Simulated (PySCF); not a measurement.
Below is a simulated gas-phase Si 1s photoelectron spectrum of `CN([SiH3])[SiH2]O`.

Every computed line was given a Gaussian of 0.6 eV full width at half maximum and an area set by the number of equivalent atoms; the highest printed point is 100. Method: PySCF 2.14.0, delta-SCF UKS SCAN, pcX-2 on the ionised atom, pcseg-1 elsewhere, spin-free X2C.

binding energy (eV), intensity and a bar:
```
   1846.0          0 
   1846.1          2 
   1846.2          4 #
   1846.3         11 ###
   1846.4         22 ######
   1846.5         38 ###########
   1846.6         59 ##################
   1846.7         78 #######################
   1846.8         92 ############################
   1846.9         98 #############################
   1847.0        100 ##############################
   1847.1        100 ##############################
   1847.2         99 ##############################
   1847.3         95 #############################
   1847.4         84 #########################
   1847.5         66 ####################
   1847.6         46 ##############
   1847.7         27 ########
   1847.8         14 ####
   1847.9          6 ##
   1848.0          2 #
   1848.1          1 
   1848.2          0
```

**Question.** How many maxima does the curve show, and how many computed lines lie under it?

**Answer.** The curve has 1 maximum (at 1847.1 eV). Under it lie 2 lines from 2 inequivalent silicon sites. At this width some lines have no maximum of their own.

**Question.** Decompose the envelope and assign each component. Numbering: `[CH3:1][N:2]([SiH3:3])[SiH2:4][OH:5]`.

**Answer.** 
```tsv
position (eV)	relative area	line	atoms	environment
1846.82	1	Si 1s	Si3	SiH3 silicon
1847.32	1	Si 1s	Si4	oxygen-bound silicon
```

**Question.** Above which line width would these two lines show one maximum?

**Answer.** Two equal Gaussians merge once their distance is under 2σ = FWHM/1.177. With 0.51 eV between them that is a full width over 0.60 eV.

The listed Si 1s values span 0.50 eV, from Si3 (bonded to N and 3 H) to Si4 (bonded to O, N and 2 H). Summing the Pauling electronegativity differences to the bonded atoms, each weighted by its formal bond order, gives +2.04 for the lowest site and +3.28 for the highest.

No satellites, vibrations or lifetime broadening are included. Isolated species at its PBE0-D3(BJ)/def2-SVP geometry (one conformer only).

The values belong to the conformer `[CH3:1][N:2]([SiH3:3])[SiH2:4][OH:5]`: C1–N2–Si4–O5 -93°, H–O5–Si4–N2 67°.

The PySCF run behind this (14 atoms in its input) took 36 s (wall time) on one thread of Arm Neoverse V2, with a peak memory of 0.66 GiB. The host was shared with other jobs.
